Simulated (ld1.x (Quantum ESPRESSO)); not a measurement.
# Logarithmic derivatives: cobalt, RRKJ

Co (Z = 27), norm-conserving RRKJ (Kleinman–Bylander form), made with ld1.x (Quantum ESPRESSO) 7.5 (PBEsol, scalar-relativistic). Core [Ar], reference 3d7 4s1 4p1. Waves: 4p (bound): rc 2.45 bohr; 3d (bound): rc 1.25 bohr; 4s (bound): rc 2.25 bohr. Local part: the s channel. Core correction: none. rho0 = 0.001.

The phase is arctan(r·u′/u) with u = r·R(r), unwrapped; energies in Ry, scanned from -3 to 5 Ry. A pole is an energy at which the radial function vanishes at the test radius. The pseudo phase is shifted by a multiple of π to meet the all-electron one at the reference energy, and phase errors are pseudo minus all-electron; the curves can meet again beyond the range given. Levels narrower than the energy grid can be missing from the lists of poles.

```csv
channel,radius (bohr),reference energy (Ry),"poles, all-electron","poles, pseudo",unbroken range about the reference energy with phases within 0.05 rad,phase error 1 Ry above the reference energy (rad)
s,2.65,-0.49,1.10,1.05,below 2.5,-0.005
p,2.65,-0.16,2.09,2.07,below 4.7,-0.002
d,2.65,-0.74,"-0.64, 3.84",-0.64,below 0.4,+0.035
```

Phases in the s channel:

| E (Ry) | all-electron | pseudo |
| --- | --- | --- |
| -3.00 | 1.305 | 1.304 |
| -2.76 | 1.288 | 1.286 |
| -2.52 | 1.266 | 1.265 |
| -2.28 | 1.240 | 1.238 |
| -2.04 | 1.205 | 1.204 |
| -1.80 | 1.159 | 1.157 |
| -1.56 | 1.092 | 1.090 |
| -1.32 | 0.990 | 0.988 |
| -1.08 | 0.816 | 0.814 |
| -0.84 | 0.483 | 0.481 |
| -0.60 | -0.124 | -0.124 |
| -0.36 | -0.752 | -0.752 |
| -0.12 | -1.107 | -1.109 |
| 0.12 | -1.293 | -1.296 |
| 0.36 | -1.402 | -1.406 |
| 0.60 | -1.474 | -1.480 |
| 0.84 | -1.527 | -1.534 |
| 1.08 | -1.568 | -1.576 |
| 1.32 | -1.602 | -1.613 |
| 1.56 | -1.632 | -1.647 |
| 1.80 | -1.661 | -1.679 |
| 2.04 | -1.688 | -1.713 |
| 2.28 | -1.717 | -1.751 |
| 2.52 | -1.748 | -1.797 |
| 2.76 | -1.783 | -1.855 |
| 3.00 | -1.825 | -1.938 |
| 3.24 | -1.878 | -2.071 |
| 3.48 | -1.949 | -2.318 |
| 3.72 | -2.052 | -2.828 |
| 3.96 | -2.214 | -3.579 |
| 4.20 | -2.493 | -4.066 |
| 4.44 | -2.965 | -4.300 |
| 4.68 | -3.536 | -4.426 |
| 4.92 | -3.945 | -4.505 |

Run time: the run behind this took 3.6 s (wall time) on one thread (processor not recorded).
